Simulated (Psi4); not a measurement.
I3Sn (SMILES [I][Sn-]([I])[I]), charge -1, singlet, at a GFN2-xTB geometry (such geometries of metal compounds can be far from the true shape) (core potentials on I, Sn) (a gas-phase anion, which may not be bound at this level).

Psi4 was given this input:
```
memory 2 GB

molecule {
-1 1
Sn   -0.01199166   -0.00955401    0.94012760
I    -1.99356510   -1.58626723   -0.33726525
I    -0.37409393    2.52761379   -0.27480117
I     2.37897192   -0.93233334   -0.27484642
}

set {
  basis def2-svp
}

energy('b3lyp')
print_variables()
```

Give the number of basis functions at the level B3LYP/def2-SVP (Psi4 1.11).

104

What nuclear repulsion energy does B3LYP/def2-SVP give?

532.2493 Eh

Give the total energy at the level B3LYP/def2-SVP.

-1108.0228 Eh

A gas-phase anion may not be bound at this level; its values then depend on the basis.
